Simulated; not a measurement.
Values are calculated unless marked as measured or tabulated.
Mt, 109 electrons, occupied as [Hg] 5f14 6p4 6d7 7s2 7p2 (a chosen configuration; the ground configuration is not known).

Level of theory: scalar-relativistic Kohn-Sham, PBE, spin-unpolarised, spherical densities, point nucleus (a radial shooting solver on a logarithmic mesh with Libxc functionals).

Energy parts (eV):
part                       energy
total                 -1189092.15
kinetic                1560948.41
electron-nucleus      -3157715.54
Hartree                 425321.93
exchange-correlation    -17646.94

Orbitals (lengths in bohr, moments of r in powers of bohr; <r^-3> diverges for s and p1/2):
orbital,occ.,eigenvalue (eV),<r>,<r^-3>,<r^2>
1s,2,-179654.5,0.01025,-,0.0001529
2s,2,-36100.38,0.04311,-,0.002235
2p,6,-27461.94,0.04307,102100,0.002286
3s,2,-9600.517,0.1124,-,0.01452
3p,6,-7291.017,0.1216,26560,0.01721
3d,10,-5844.036,0.1120,2419,0.01464
4s,2,-2703.746,0.2401,-,0.06509
4p,6,-1957.596,0.2683,7613,0.08172
4d,10,-1406.517,0.2770,651.2,0.08814
4f,14,-883.0593,0.2640,152.5,0.08041
5s,2,-687.3518,0.4770,-,0.2543
5p,6,-442.0289,0.5509,2121,0.3404
5d,10,-244.3620,0.6246,158.2,0.4419
6s,2,-125.2814,0.9881,-,1.087
5f,14,-62.7735,0.7691,25.55,0.6907
6p,4,-61.2374,1.235,407.0,1.707
6d,7,-13.3752,1.767,17.75,3.597
7s,2,-12.9759,2.429,-,6.642
7p,2,-3.1839,3.828,32.32,16.94

The highest occupied level is 7p at -3.184 eV. The density falls to 0.001 e/bohr^3 at r = 5.04 bohr.

Run on one thread of a shared host, so times are rough (Arm Neoverse V2): 0.23 s of CPU time, 0.23 s wall, 15 iterations on 2728 mesh points.
